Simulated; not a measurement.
The gradient vanishes at this geometry of C3H12Si2 (point group C2v).

```xyz
17

C     -0.0948    -0.9268     1.3214
C      0.0010    -0.1207     0.0071
C      0.1122    -1.0745    -1.2030
Si    -1.5525     0.9553    -0.1829
Si     1.5353     0.9971     0.0673
H     -0.9747    -1.5921     1.3140
H     -0.1768    -0.2779     2.2066
H      0.7936    -1.5662     1.4590
H      0.1827    -0.5335    -2.1588
H     -0.7641    -1.7419    -1.2626
H      1.0043    -1.7180    -1.1187
H     -2.7631     0.0702    -0.2260
H     -1.6968     1.8981     0.9716
H     -1.5028     1.7511    -1.4504
H      1.4716     1.9339     1.2338
H      2.7612     0.1441     0.2108
H      1.6634     1.8018    -1.1891
```
Charge 0, spin multiplicity 1.

**Question.** Is this stationary point a minimum or a saddle point for PBE/def2-TZVP, restricted? Give the evidence from the Hessian.

**Answer.** Minimum. Harmonic wavenumbers (cm⁻¹): 104, 157, 158, 188, 226, 229, 232, 262, 310, 492, 539, 596 (the lowest ones). Another start of this set ends 116.6 kJ/mol lower at this level (C[Si](C)(C)[SiH3]; C3v).
